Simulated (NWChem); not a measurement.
```csv
,SMILES,formula,geometry optimised at
A,Cl[Si@H]1C=CO1,C2H3ClOSi,B3LYP/6-31G* (spherical d)
B,B(OC=C)(N)F,C2H5BFNO,PBE0/def2-SVP
C,[NH2][GeH]([NH2])[NH2],GeN3H7,PBE-D3(BJ)/def2-SVP
D,[PH2][GeH3],GePH5,PBE-D3(BJ)/def2-SVP
```

Task: Rank by dipole moment, lowest first, as NWChem gives it at PBE/def2-SVP. Flexible species stand in one conformer each, which need not be the lowest.

Result: D (0.77 D), C (1.31 D), A (1.59 D), B (3.05 D)
